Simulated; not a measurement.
Basis-set extrapolation for `O=C1O[SiH]1F` (PBE0-D4/def2-TZVP geometry, frozen core). Multiplicity 1, RHF reference.

```tsv
	def2-TZVPP	def2-QZVPP
HF	-576.733421	-576.756088
MP2 correlation	-0.973392	-1.053643
CCSD(T) correlation	-1.016446	not run
```

Energies in hartree. Use E(X) = E(∞) + A·exp(−7.88·√X) for Hartree–Fock and E(X) = E(∞) + B·X^(−2.97) for correlation, with X = 3 and 4, and add CCSD(T) minus MP2 of the smaller set to the MP2 limit.

Q: What is the CCSD(T) energy at the basis-set limit?

A: HF limit: -576.756088 + (-0.022667) × 0.13774 = -576.75921. MP2 limit: -1.053643 + (-0.080251) × 0.74074 = -1.11309. Higher-order term: -1.016446 − (-0.973392) = -0.04305. Total: -577.91535 hartree, 434.5 kJ/mol below CCSD(T)/def2-TZVPP.

Wall-clock times of runs on this molecule (6 atoms): PBE0-D4/def2-TZVPP single point, 2.5 s; PBE0-D4/def2-TZVP vibrational analysis, 88 s. They ran on 2 threads of Arm Neoverse V1. The hosts were shared, and the program was a development build.
